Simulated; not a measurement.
Values are calculated unless marked as measured or tabulated.
All-electron atom: Sn+ in [Kr] 4d9.5 5s2 5p1 6p0.5 (fractional occupations, a model configuration). Level of theory: Dirac Kohn-Sham, XLYP, spin-unpolarised, spherical densities, finite nucleus; open shells are shared between the two j in proportion to 2j + 1; Fermi nuclear charge, rms radius 4.6519 fm (a radial shooting solver on a logarithmic mesh with Libxc functionals).

X-ray form factor f0, the Fourier transform of the density (f0(0) = 49):

| sin(theta)/lambda (1/angstrom) | f0 (electrons) |
|---|---|
| 0.05 | 47.909 |
| 0.1 | 45.740 |
| 0.15 | 43.099 |
| 0.2 | 40.215 |
| 0.25 | 37.374 |
| 0.3 | 34.702 |
| 0.4 | 29.980 |
| 0.5 | 26.133 |
| 0.6 | 23.138 |
| 0.8 | 19.088 |
| 1 | 16.362 |
| 1.25 | 13.486 |
| 1.5 | 10.929 |
| 2 | 7.380 |

The run behind this took 0.17 s (wall time) on one thread (processor not recorded).
